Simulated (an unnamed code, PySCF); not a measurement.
C2H4FNOSi, SMILES C[Si@@H](F)OC#N. Atoms are numbered in the order given.

```xyz
10

C     -2.2564     0.2572     0.5038
Si    -0.4997    -0.2789     0.5545
F     -0.3400    -1.8055     0.0558
O      0.2993     0.6909    -0.6009
C      1.5597     0.8351    -0.7686
N      2.6969     0.9933    -0.9415
H     -2.8701    -0.3598     1.1773
H     -2.6528     0.1579    -0.5181
H     -2.3481     1.3093     0.8130
H      0.2295    -0.1375     1.8336
```

Geometry: PBE0-D3(BJ)/def2-SVP. The structure was generated by enumeration; whether it is a known compound was not checked. The values are those of a single conformer.

Two levels are set side by side: PBE-D3(BJ)/def2-SVP (unnamed code) and PBE0-D3(BJ)/def2-SVP (unnamed code). Each level has its own optimised geometry; the coordinates shown are those of the second. Frequencies come from the Hessian of PySCF at each geometry. Differences are taken from unrounded values.

```csv
quantity,PBE0-D3(BJ)
mean bond length (Å),1.376
bond C1–Si2 (Å),1.837
bond Si2–F3 (Å),1.614
bond Si2–O4 (Å),1.707
bond O4–C5 (Å),1.280
bond C5–N6 (Å),1.161
bond C1–H7 (Å),1.100
bond C1–H8 (Å),1.101
bond C1–H9 (Å),1.100
bond Si2–H10 (Å),1.479
highest harmonic wavenumber (cm⁻¹),3180
mean harmonic wavenumber (cm⁻¹),1136
zero-point energy (kcal/mol),38.98
```

Q: What does PBE-D3(BJ) give, and how far is it from PBE0-D3(BJ)? (Estimate from the structure and the level; the computed values follow.)

A: 
```csv
quantity,PBE-D3(BJ),PBE-D3(BJ) minus PBE0-D3(BJ)
mean bond length (Å),1.388,0.012
bond C1–Si2 (Å),1.849,0.012
bond Si2–F3 (Å),1.629,0.015
bond Si2–O4 (Å),1.727,0.020
bond O4–C5 (Å),1.292,0.012
bond C5–N6 (Å),1.177,0.016
bond C1–H7 (Å),1.108,0.008
bond C1–H8 (Å),1.108,0.008
bond C1–H9 (Å),1.108,0.008
bond Si2–H10 (Å),1.491,0.012
highest harmonic wavenumber (cm⁻¹),3093,-87
mean harmonic wavenumber (cm⁻¹),1096,-40
zero-point energy (kcal/mol),37.61,-1.38
```

Exact exchange shortens and stiffens bonds; PBE has none. Differences between two approximate levels are no errors against the true value.
